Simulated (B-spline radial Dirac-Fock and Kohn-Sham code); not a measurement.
5p1/2 photoionisation of Rn⁶⁺ near threshold

System: the Rn⁶⁺ ion, [Xe] 4f14 5d10 6s2. The computed 5p1/2 threshold is 240.9 eV; without correlation, outer thresholds are uncertain by 1 to 2 eV.

Model: Dirac-Hartree-Slater photoionisation with all multipoles and Dirac-Fock thresholds. Program: a B-spline atomic structure program. Interchannel coupling and autoionising resonances are not included, so magnitudes near threshold are approximate.

| kinetic energy (eV) | σ (Mb) | β |
| --- | --- | --- |
| 1.5 | 0.101 | 1.14 |
| 1.9 | 0.100 | 1.12 |
| 2.3 | 0.0996 | 1.11 |
| 2.9 | 0.0989 | 1.09 |
| 3.7 | 0.0980 | 1.07 |
| 4.6 | 0.0969 | 1.04 |
| 5.7 | 0.0955 | 1.01 |
| 7.2 | 0.0939 | 0.97 |
| 9.0 | 0.0920 | 0.93 |
| 11.2 | 0.0898 | 0.88 |
| 14.0 | 0.0872 | 0.82 |
| 17.5 | 0.0840 | 0.75 |
| 21.9 | 0.0799 | 0.67 |
| 27.4 | 0.0753 | 0.58 |
| 34.2 | 0.0704 | 0.47 |
| 42.8 | 0.0650 | 0.36 |
| 53.5 | 0.0592 | 0.25 |
| 66.9 | 0.0526 | 0.12 |
| 83.7 | 0.0469 | 0.03 |
| 104.7 | 0.0415 | -0.05 |
| 130.9 | 0.0365 | -0.07 |
| 163.6 | 0.0321 | -0.04 |
| 204.6 | 0.0284 | 0.07 |
| 255.8 | 0.0252 | 0.24 |
| 319.9 | 0.0225 | 0.45 |
| 400.0 | 0.0200 | 0.67 |

The cross section shows no minimum in this range. It is largest at the lowest energy, 0.101 Mb. β ranges from -0.07 (at 130.9 eV) to 1.14.
